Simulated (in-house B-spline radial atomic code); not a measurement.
# Removing one electron from Bk³⁷⁺

Closed shell [Kr] 4d10 4f14. Computed with an all-electron radial atomic-structure program (B-spline basis): Koopmans values of Dirac-Hartree-Fock plus a diagonal self-energy, in second order or with its direct term screened (direct RPA, with the hole-particle interaction, or full time-dependent Hartree-Fock), linearised in energy; no-pair Dirac-Coulomb Hamiltonian, finite nucleus. Shifts add to the Koopmans value (the ΔSCF shift is orbital relaxation alone); the final value takes TDHF screening with Breit and QED.

Command:
```bash
python run_mb.py task.json out
```
Settings (nuclear radius in fm, box in bohr, cutoff in hartree):
```
basis_form          2
Z                   97
core_configuration  [Kr] 4d10 4f14
rms_radius          5.81532
mass_number         247
speed_of_light      137.036
box_radius          3.106
lmax                7
intervals           57
virtual_cutoff      37636.0
```

Cost of the run: 2.2 min on 1 thread of Arm Neoverse V1 (shared host).

Energies in eV:

```tsv
subshell	Koopmans	ΔSCF shift	second order	direct RPA	hole-particle	TDHF	Breit + QED	final
4f7/2	1668.52	-4.147	?	?	?	?	?	?
4f5/2	1685.27	-4.369	-3.401	-1.770	-2.094	-2.144	-0.676	1682.45
```

(1) What does the self-energy do to 4f7/2?

## Answers

(1) It shifts the removal energy by -3.146 eV in second order, -1.615 with direct RPA, -1.925 with the hole-particle term and -1.971 with TDHF screening (quasi-particle weight 0.994); Breit and QED add -0.292 eV. The final value is 1666.26 eV, against 1550 ± 80 eV (NIST, tabulated theory).
